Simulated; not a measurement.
# Molecular dynamics of C₂H₇BClN

input.yaml

```yaml
crystal:
  periodic: [false, false, false]
  atoms:
    - { symbol: B, position_ang: [-0.5945, 1.0387, 0.4474] }
    - { symbol: "N", position_ang: [0.7068, -0.1498, 0.0684] }
    - { symbol: C, position_ang: [0.594, -1.5499, 0.4446] }
    - { symbol: C, position_ang: [-0.9346, 1.2376, -0.9853] }
    - { symbol: H, position_ang: [0.2878, 0.5609, -1.0024] }
    - { symbol: Cl, position_ang: [-0.6376, 1.7777, 1.9596] }
    - { symbol: H, position_ang: [1.5862, 0.2322, 0.398] }
    - { symbol: H, position_ang: [0.5886, -1.6889, 1.5311] }
    - { symbol: H, position_ang: [1.4201, -2.127, 0.0247] }
    - { symbol: H, position_ang: [-0.3437, -1.94, 0.0449] }
    - { symbol: H, position_ang: [-1.3003, 2.1805, -1.3759] }
    - { symbol: H, position_ang: [-1.3726, 0.4281, -1.555] }
magnetization:
  spin_polarized: true
basis:
  gaussian: { orbitals: "6-31G" }
hamiltonian:
  xc: b3lyp
  dispersion: d4
md:
  timestep: 0.5
  n_steps: 150
  ensemble: nve
  temperature: 600.0
  initial_velocities: maxwell_boltzmann
  seed: 292849
```

Launched with:

```bash
$ dft run input.yaml --threads 1 --pin off --max-ram 2048MiB --backend cpu --events-out ev --progress --plain --runs-dir out
```

It starts from a rough guess of a transition structure, not a stationary point.

Output, in part (step lines, the closing report, with atoms numbered from 0):

```
md step     0: t =     0.00 fs  T =   600.0 K  F+E_penalty+E_count = -16874.61294809 eV  E_kin = 0.775560 eV  conserved = -16873.83738809 eV  (29 SCF iters)
[... lines left out ...]
Total energy: -16877.05953454 eV, -620.2204982124 hartree
Atom 0 at    -0.295584     0.740443     0.552283 Å, force    -1.531354     0.334129    -1.639977 eV/Å
Atom 1 at     0.570112    -0.306679     0.833290 Å, force     0.773436    -1.957285    -1.192224 eV/Å
Atom 2 at     0.601464    -1.689208    -0.024067 Å, force     2.093777     5.927089    -0.066154 eV/Å
Atom 3 at    -1.049982     1.117447    -0.772003 Å, force     0.833518    -0.311042    -1.549803 eV/Å
Atom 4 at    -1.492856     2.101170    -0.831020 Å, force    -0.617557     0.345404     0.864224 eV/Å
Atom 5 at    -0.606931     1.996732     1.744959 Å, force     0.333721     1.502986     2.119082 eV/Å
Atom 6 at     1.464469     0.124346     1.019959 Å, force     0.768047    -0.795386     1.085783 eV/Å
Atom 7 at     0.776042    -2.468859     0.628259 Å, force    -0.086547    -1.855356     1.185743 eV/Å
Atom 8 at     1.421444    -1.502924    -0.753094 Å, force    -0.341826    -0.772129     0.305905 eV/Å
Atom 9 at    -0.299720    -1.517196    -0.513301 Å, force    -1.885028    -1.184981    -0.992722 eV/Å
Atom 10 at    -1.823014     0.398363    -1.061090 Å, force     0.157896    -0.165246    -0.443496 eV/Å
Atom 11 at    -0.279179     1.278048    -1.586334 Å, force    -0.498082    -1.068182     0.323638 eV/Å
Dipole moment:     0.347174    -0.487560    -0.514934 e Å
```

The steps, from the saved trajectory:

```tsv
time (fs)	T (K)	potential energy less start (eV)	conserved less start (meV/atom)
0	600	0.000	0.00
2.5	389	0.276	0.34
5	414	0.243	0.22
7.5	595	0.010	0.36
10	1288	-0.887	0.16
12.5	1955	-1.751	0.02
15	2154	-2.009	0.03
17.5	2036	-1.855	0.05
20	1819	-1.573	0.24
22.5	1866	-1.637	0.00
25	1781	-1.526	0.08
27.5	1705	-1.426	0.16
30	1755	-1.491	0.19
32.5	2008	-1.820	-0.08
35	1804	-1.555	0.14
37.5	1563	-1.242	0.22
40	1536	-1.209	0.12
42.5	1570	-1.253	0.04
45	1352	-0.970	0.12
47.5	1112	-0.658	0.27
50	1444	-1.088	0.20
52.5	2167	-2.024	0.08
55	2740	-2.769	-0.20
57.5	2466	-2.411	0.01
60	1887	-1.660	0.22
62.5	1766	-1.503	0.29
65	2312	-2.215	-0.13
67.5	2378	-2.299	-0.08
70	1886	-1.660	0.25
72.5	1945	-1.736	0.20
75	2492	-2.446	-0.10
```

All steps were run. The conserved energy stayed within 0.43 meV per atom of its start (net change -0.098 meV per atom), so the integration is sound. The kinetic energy rose, since the run started high on the potential surface and went downhill. A run of 0.075 ps of so small a system gives no equilibrium averages. The orbitals were unrestricted but ended closed-shell. Limits of this set-up: no polarisation functions.

The planned step would form N2–H5 and break B1–N2, C4–H5. These pairs go: N2–H5 1.35 → 3.58 Å, B1–N2 1.80 → 1.39 Å, C4–H5 1.40 → 1.08 Å. In the last frame they stand as before the step (other bonds may differ from the relaxed reactants and products). It ends as one piece, C2H7BClN. Pairs count as bonded within 1.25 times the sum of covalent radii (0.12 Å more for H–H).

Last frame:

```xyz
12
Properties=species:S:1:pos:R:3
B -0.296 0.740 0.552
N 0.570 -0.307 0.833
C 0.602 -1.689 -0.024
C -1.050 1.117 -0.772
H -1.493 2.101 -0.831
Cl -0.607 1.997 1.745
H 1.464 0.124 1.020
H 0.776 -2.469 0.628
H 1.421 -1.503 -0.753
H -0.300 -1.517 -0.513
H -1.823 0.398 -1.061
H -0.279 1.278 -1.586
```

The run took 12 min on 1 thread of Arm Neoverse V2, on a shared host, peak memory 0.2 GiB.
